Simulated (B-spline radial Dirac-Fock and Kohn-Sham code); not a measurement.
Compton profile of Sg⁷²⁺

System: the Sg⁷²⁺ ion in the configuration 1s2 2s2 2p6 3s2 3p6 3d10 4s2 4p4 (predicted ground configuration).

Method: the impulse approximation on configuration-average Dirac-Fock orbitals. Computed with a radial finite-basis atomic code. pz is in atomic units of momentum; subshell profiles are per electron, for a selection of subshells; open shells are spread over both j values by their weights.

| pz | J total | J 2s1/2 | J 2p3/2 | J 3d5/2 | J 4p3/2 |
| --- | --- | --- | --- | --- | --- |
| 0 | 0.9580 | 0.0212 | 0.0129 | 0.0205 | 0.0540 |
| 0.66 | 0.9551 | 0.0212 | 0.0129 | 0.0205 | 0.0540 |
| 0.9 | 0.9527 | 0.0212 | 0.0129 | 0.0205 | 0.0539 |
| 1.2 | 0.9485 | 0.0211 | 0.0129 | 0.0205 | 0.0539 |
| 1.7 | 0.9391 | 0.0211 | 0.0129 | 0.0205 | 0.0538 |
| 2.3 | 0.9237 | 0.0210 | 0.0129 | 0.0205 | 0.0533 |
| 3.1 | 0.8965 | 0.0208 | 0.0129 | 0.0205 | 0.0520 |
| 4.3 | 0.8438 | 0.0205 | 0.0129 | 0.0205 | 0.0479 |
| 5.9 | 0.7597 | 0.0198 | 0.0128 | 0.0205 | 0.0384 |
| 8.1 | 0.6442 | 0.0187 | 0.0128 | 0.0203 | 0.0225 |
| 11 | 0.5273 | 0.0168 | 0.0126 | 0.0196 | 0.00908 |
| 15 | 0.4146 | 0.0139 | 0.0122 | 0.0173 | 0.00602 |
| 21 | 0.2710 | 0.00945 | 0.0109 | 0.0118 | 0.00406 |
| 28 | 0.1596 | 0.00532 | 0.00875 | 0.00605 | 0.00105 |
| 39 | 0.07824 | 0.00181 | 0.00531 | 0.00170 | 0.000470 |

J(0) = 0.9580. The 4s1/2 subshell gives the largest part, 16 %.

Mean momentum ⟨p⟩ by subshell (a.u.): 1s1/2 152, 2s1/2 53.7, 2p1/2 68.6, 2p3/2 49.1, 3s1/2 26.2, 3p1/2 30.9, 3p3/2 25.3, 3d3/2 30.1, 3d5/2 28.7, 4s1/2 16.0, 4p1/2 17.9, 4p3/2 15.8.
